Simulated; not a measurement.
Reactions of `C[CH2][SbH][SH]`.

Computed with an electronic-structure code on PBE0-D4/def2-TZVP structures; ΔE is electronic, products minus reactants. CBS: MP2 limit from def2 TZ/QZ plus the TZ coupled-cluster correction, frozen cores. This one scheme is used for every species. DFT in def2-TZVPP. B3LYP here is the variant with VWN-RPA as its local correlation; programs differ in this. No spin–orbit coupling; open shells (•) take unrestricted orbitals. def2 core potentials past Kr. For Sb outer-core shells are correlated without core-valence functions, which leaves a few kJ/mol of doubt a bond. One conformer a species, not always the lowest.

| reaction | CCSD/CBS(def2) (eV) | B3LYP-D4 (eV) | HF/CBS(def2) (eV) | ωB97X-V (eV) |
| --- | --- | --- | --- | --- |
| `C[CH2][SbH][SH]` + NH₃ → `[NH2][SbH][SH]` + `CC` | -0.08 | -0.15 | -0.24 | -0.15 |
| `C[CH2][SbH][SH]` + H₂ → `[SH][SbH2]` + `CC` | -0.42 | -0.45 | -0.75 | -0.47 |
| `C[CH2][SbH][SH]` → `[SH]`• + `C[CH2][SbH]`• | 2.78 | 2.73 | 1.58 | 2.84 |
| `C[CH2][SbH][SH]` + `C[SiH3]` → `C[SiH2][SbH][SH]` + `CC` | -0.55 | -0.60 | -0.54 | -0.57 |
| `C[CH2][SbH][SH]` → `C[CH](S)[SbH2]` | 1.09 | 1.08 | 1.17 | 1.03 |
| `C[CH2][SbH][SH]` + H₂O → `C[CH2][SbH][OH]` + H₂S | 0.52 | 0.49 | 0.43 | 0.44 |

Q: Give the CCSD(T)/CBS values in the same order. (An estimate is asked.)

A: Computed: -0.07, -0.35, 2.92, -0.55, 1.07, 0.53 eV.

Largest T1 diagnostic: 0.013, for `[NH2][SbH][SH]`.

Wall times of runs on species here (2 to 11 atoms): PBE0-D4/def2-TZVPP single point (14 runs), 0.05 to 5.5 s each; PBE0-D4/def2-TZVP vibrational analysis (11 runs), 0.15 s to 2.4 min each. They ran on 2 to 4 threads of various AMD EPYC, Arm Neoverse and Intel Xeon processors (where recorded). Some hosts were shared, and the program was a development build.
